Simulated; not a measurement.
Species: Rb. Configuration: [Kr] 5s1 (the NIST ground configuration).

All-electron calculation, Dirac Kohn-Sham, BLYP, spin-unpolarised, spherical densities, finite nucleus; Fermi nuclear charge, rms radius 4.2036 fm. Program: a radial shooting solver on a logarithmic mesh with Libxc functionals.

Energy parts (eV):
part                       energy
total                  -81141.403
kinetic                 83455.423
electron-nucleus      -195906.570
Hartree                 34065.436
exchange-correlation    -2755.692

Orbitals (lengths in bohr, moments of r in powers of bohr; r(max) is where P^2 peaks):
| orbital | occ. | eigenvalue (eV) | <r^2> | <r> | r(max) |
|---|---|---|---|---|---|
| 1s1/2 | 2 | -15030.87 | 0.002187 | 0.04029 | 0.02628 |
| 2s1/2 | 2 | -2007.342 | 0.03723 | 0.1776 | 0.1497 |
| 2p1/2 | 2 | -1820.938 | 0.02845 | 0.1522 | 0.1173 |
| 2p3/2 | 4 | -1760.111 | 0.02987 | 0.1563 | 0.1207 |
| 3s1/2 | 2 | -297.4005 | 0.2997 | 0.5106 | 0.4510 |
| 3p1/2 | 2 | -230.6442 | 0.3064 | 0.5118 | 0.4405 |
| 3p3/2 | 4 | -221.5037 | 0.3189 | 0.5223 | 0.4494 |
| 3d3/2 | 4 | -104.6257 | 0.3358 | 0.5233 | 0.3912 |
| 3d5/2 | 6 | -103.0743 | 0.3406 | 0.5271 | 0.3939 |
| 4s1/2 | 2 | -31.6478 | 2.414 | 1.454 | 1.258 |
| 4p1/2 | 2 | -16.3031 | 3.381 | 1.704 | 1.405 |
| 4p3/2 | 4 | -15.4168 | 3.545 | 1.744 | 1.435 |
| 5s1/2 | 1 | -2.1662 | 30.82 | 5.166 | 4.222 |
| 5p1/2 | 0 | -0.6633 | 71.46 | 7.796 | 6.191 |
| 5p3/2 | 0 | -0.6336 | 74.54 | 7.963 | 6.325 |

The highest occupied level is 5s1/2 at -2.166 eV. For comparison, the ionisation energy in NIST's Atomic Spectra Database is 4.177 eV (measured). In exact Kohn-Sham theory the highest level is minus the ionisation energy, but local and semilocal functionals leave it too shallow, through self-interaction and a potential that decays too fast; potentials with the right tail come closer. The density falls to 0.001 e/bohr^3 at r = 4.54 bohr.

Beside tabulated values, note that spin-unpolarised runs miss the spin-polarisation part of the exchange energy of open shells.

The run behind this took 0.11 s of wall time on one thread (processor not recorded).
